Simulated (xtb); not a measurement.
xtb input (GFN2-xTB):

```bash
xtb mol.xyz --gfn 2 --ohess tight --chrg 0 --uhf 1
```
mol.xyz:
```
5

O      0.12946736    -0.50021150    -1.01960276
S     -0.46894829     0.33089657     0.21138724
O      0.05437084    -0.27035395     1.46887675
O     -0.35843312     1.68368462     0.02933261
H      0.61171871    -1.24515514    -0.75689812
```

Output:

```
-----------------------------------------------------------
     |                   =====================                   |
     |                           x T B                           |
     |                   =====================                   |
     |                         S. Grimme                         |
     |          Mulliken Center for Theoretical Chemistry        |
     |                    University of Bonn                     |
      -----------------------------------------------------------

   xtb is free software: you can redistribute it and/or modify it under
   the terms of the GNU Lesser General Public License as published by
   the Free Software Foundation, either version 3 of the License, or
   (at your option) any later version.

   xtb is distributed in the hope that it will be useful,
   but WITHOUT ANY WARRANTY; without even the implied warranty of
   MERCHANTABILITY or FITNESS FOR A PARTICULAR PURPOSE.  See the
   GNU Lesser General Public License for more details.

   Cite this work as:
   * C. Bannwarth, E. Caldeweyher, S. Ehlert, A. Hansen, P. Pracht,
     J. Seibert, S. Spicher, S. Grimme, WIREs Comput. Mol. Sci., 2020, 11,
     e01493. DOI: 10.1002/wcms.1493

   for GFN2-xTB:
   * C. Bannwarth, S. Ehlert and S. Grimme., J. Chem. Theory Comput., 2019,
     15, 1652-1671. DOI: 10.1021/acs.jctc.8b01176
   for GFN1-xTB:
   * S. Grimme, C. Bannwarth, P. Shushkov, J. Chem. Theory Comput., 2017,
     13, 1989-2009. DOI: 10.1021/acs.jctc.7b00118
   for GFN0-xTB:
   * P. Pracht, E. Caldeweyher, S. Ehlert, S. Grimme, ChemRxiv, 2019, preprint.
     DOI: 10.26434/chemrxiv.8326202.v1
   for GFN-FF:
   * S. Spicher and S. Grimme, Angew. Chem. Int. Ed., 2020, 59, 15665-15673.
     DOI: 10.1002/anie.202004239

   for ALPB and GBSA implicit solvation:
   * S. Ehlert, M. Stahn, S. Spicher, S. Grimme, J. Chem. Theory Comput.,
     2021, 17, 4250-4261. DOI: 10.1021/acs.jctc.1c00471

   for ddCOSMO and CPCM-X implicit solvation:
   * M. Stahn, S. Ehlert, S. Grimme, J. Phys. Chem. A,
     2023, XX, XXXX-XXXX. DOI: 10.1021/acs.jpca.3c04382

   for DFT-D4:
   * E. Caldeweyher, C. Bannwarth and S. Grimme, J. Chem. Phys., 2017,
     147, 034112. DOI: 10.1063/1.4993215
   * E. Caldeweyher, S. Ehlert, A. Hansen, H. Neugebauer, S. Spicher,
     C. Bannwarth and S. Grimme, J. Chem. Phys., 2019, 150, 154122.
     DOI: 10.1063/1.5090222
   * E. Caldeweyher, J.-M. Mewes, S. Ehlert and S. Grimme, Phys. Chem. Chem. Phys.
     2020, 22, 8499-8512. DOI: 10.1039/D0CP00502A

   for sTDA-xTB:
   * S. Grimme and C. Bannwarth, J. Chem. Phys., 2016, 145, 054103.
     DOI: 10.1063/1.4959605

   in the mass-spec context:
   * V. Asgeirsson, C. Bauer and S. Grimme, Chem. Sci., 2017, 8, 4879.
[...]
  q+dip:        5.437      -0.006      -0.749      -0.998       2.586      -4.688
   full:        5.492      -0.119      -0.821      -1.166       2.746      -4.672

           -------------------------------------------------
          |                Geometry Summary                 |
           -------------------------------------------------

      molecular mass/u    :       81.0709429
   center of mass at/Å    :       -0.2083549       0.3092992       0.1877593
  moments of inertia/u·Å² :        0.5394192E+02   0.5876675E+02   0.1047742E+03
rotational constants/cm⁻¹ :        0.3125145E+00   0.2868567E+00   0.1608948E+00

 * 3 selected distances

     #   Z          #   Z                                           value/Å
     2  16 S        3   8 O                                       1.4508084 (max)
     2  16 S        4   8 O                                       1.4394480
     1   8 O        5   1 H                                       0.9611643 (min)

 * 2 distinct bonds (by element types)

   Z      Z             #   av. dist./Å        max./Å        min./Å
   1 H    8 O           1     0.9611643     0.9611643     0.9611643
   8 O   16 S           2     1.4451282     1.4508084     1.4394480

           -------------------------------------------------
          |               Frequency Printout                |
           -------------------------------------------------
 projected vibrational frequencies (cm⁻¹)
eigval :       -0.00    -0.00    -0.00    -0.00     0.00     0.00
eigval :      293.55   363.77   390.48   469.70   680.10   836.06
eigval :     1054.31  1176.85  3571.95
 reduced masses (amu)
   1: 15.93   2: 21.36   3: 19.56   4: 17.15   5: 18.49   6: 21.83   7:  9.26   8: 11.32
   9: 16.06  10: 22.29  11: 22.15  12:  3.61  13: 19.40  14: 22.92  15:  1.88
 IR intensities (km·mol⁻¹)
   1:  4.28   2:  0.27   3:  0.51   4:  7.85   5:  1.36   6:  0.49   7: 71.82   8: 34.23
   9: 56.96  10:151.64  11:327.42  12:109.85  13:138.22  14:331.91  15: 61.51
 Raman intensities (Ä⁴*amu⁻¹)
   1:  0.00   2:  0.00   3:  0.00   4:  0.00   5:  0.00   6:  0.00   7:  0.00   8:  0.00
   9:  0.00  10:  0.00  11:  0.00  12:  0.00  13:  0.00  14:  0.00  15:  0.00
 output can be read by thermo (or use thermo option).
 writing <g98.out> molden fake output.
 recommended (thermochemical) frequency scaling factor: 1.0
           -------------------------------------------------
          |             Thermodynamic Functions             |
Molecule has no symmetry elements
It seems to be the C1 point group
Note: The following floating-point exceptions are signalling: IEEE_DENORMAL
normal termination of xtb
           -------------------------------------------------

c1  symmetry found (for desy threshold:  0.10E+00) used in thermo

          ...................................................
          :                      SETUP                      :
          :.................................................:
          :  # frequencies                           9      :
          :  # imaginary freq.                       0      :
          :  linear?                             false      :
          :  only rotor calc.                    false      :
          :  symmetry                               c1      :
          :  rotational number                       1      :
          :  scaling factor                  1.0000000      :
          :  rotor cutoff                   50.0000000 cm⁻¹ :
          :  imag. cutoff                  -20.0000000 cm⁻¹ :
          :.................................................:

    mode    ω/cm⁻¹     T·S(HO)/kcal·mol⁻¹    T·S(FR)/kcal·mol⁻¹   T·S(vib)
   ------------------------------------------------------------------------
       1    293.55    -0.43333 ( 99.92%)    -0.53195 (  0.08%)    -0.43341
   ------------------------------------------------------------------------

   temp. (K)  partition function   enthalpy   heat capacity  entropy
                                   cal/mol     cal/K/mol   cal/K/mol   J/K/mol
 298.15  VIB   2.24                  990.595      8.043      4.928
         ROT  0.440E+05              888.752      2.981     24.230
         INT  0.987E+05             1879.348     11.023     29.158
         TR   0.706E+27             1481.254      4.968     39.075
         TOT                        3360.6015    15.9916    68.2323   285.4840

       T/K    H(0)-H(T)+PV         H(T)/Eh          T*S/Eh         G(T)/Eh
   ------------------------------------------------------------------------
    298.15    0.535546E-02    0.254871E-01    0.324194E-01   -0.693227E-02
   ------------------------------------------------------------------------

         :::::::::::::::::::::::::::::::::::::::::::::::::::::
         ::                  THERMODYNAMIC                  ::
         :::::::::::::::::::::::::::::::::::::::::::::::::::::
         :: total free energy         -15.910291221908 Eh   ::
         ::.................................................::
         :: total energy              -15.903358953953 Eh   ::
         :: zero point energy           0.020131645408 Eh   ::
         :: G(RRHO) w/o ZPVE           -0.027063913363 Eh   ::
         :: G(RRHO) contrib.           -0.006932267955 Eh   ::
         :::::::::::::::::::::::::::::::::::::::::::::::::::::

optimized geometry written to: xtbopt.xyz

           -------------------------------------------------
          | TOTAL ENERGY              -15.903358953953 Eh   |
          | TOTAL ENTHALPY            -15.877871849172 Eh   |
          | TOTAL FREE ENERGY         -15.910291221908 Eh   |
          | GRADIENT NORM               0.000093453307 Eh/α |
          | HOMO-LUMO GAP               6.900266197543 eV   |
           -------------------------------------------------

------------------------------------------------------------------------
------------------------------------------------------------------------
 total:
 SCF:
 ANC optimizer:
 analytical hessian:
```
